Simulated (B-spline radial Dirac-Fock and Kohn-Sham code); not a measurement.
# Electron momentum distribution of Rf⁷³⁺: Compton profiles

System: the Rf⁷³⁺ ion, 1s2 2s2 2p6 3s2 3p6 3d10 4s2 4p1 (predicted ground configuration).

Method: the impulse approximation on Dirac-Fock orbitals of the configuration average with a finite nucleus. Computed with a radial atomic solver. pz is in atomic units of momentum; subshell profiles are per electron, for a selection of subshells; open shells are spread over both j values by their weights.

```
 pz   J total   J 3p3/2   J 4s1/2   J 4p3/2
  0    0.8183    0.0312    0.0788    0.0545
0.5    0.8166    0.0312    0.0780    0.0545
0.6    0.8158    0.0312    0.0777    0.0545
0.8    0.8139    0.0312    0.0769    0.0545
  1    0.8114    0.0312    0.0759    0.0545
1.2    0.8085    0.0312    0.0747    0.0545
1.4    0.8050    0.0312    0.0732    0.0544
1.6    0.8010    0.0312    0.0716    0.0544
1.8    0.7966    0.0312    0.0698    0.0543
  2    0.7918    0.0312    0.0679    0.0541
2.5    0.7780    0.0312    0.0625    0.0536
  3    0.7622    0.0311    0.0565    0.0527
  4    0.7264    0.0309    0.0440    0.0495
  5    0.6882    0.0305    0.0324    0.0444
  7    0.6160    0.0288    0.0168    0.0300
 10    0.5292    0.0239    0.0111    0.0119
 15    0.3985    0.0129   0.00843   0.00621
 20    0.2762   0.00512   0.00284   0.00458
 30    0.1333   0.00153   0.00124  0.000695
 40   0.07041   0.00142  0.000698  0.000487
 60   0.02485  0.000586  7.07e-05  0.000238
100  0.006539  5.81e-05  3.49e-05  2.37e-05
```

J(0) = 0.8183. The 4s1/2 subshell gives the largest part, 19 %.

Mean momentum ⟨p⟩ by subshell (a.u.): 1s1/2 145, 2s1/2 51.3, 2p1/2 65.7, 2p3/2 48.0, 3s1/2 25.3, 3p1/2 29.9, 3p3/2 24.8, 3d3/2 29.5, 3d5/2 28.1, 4s1/2 15.6, 4p1/2 17.6, 4p3/2 15.6.
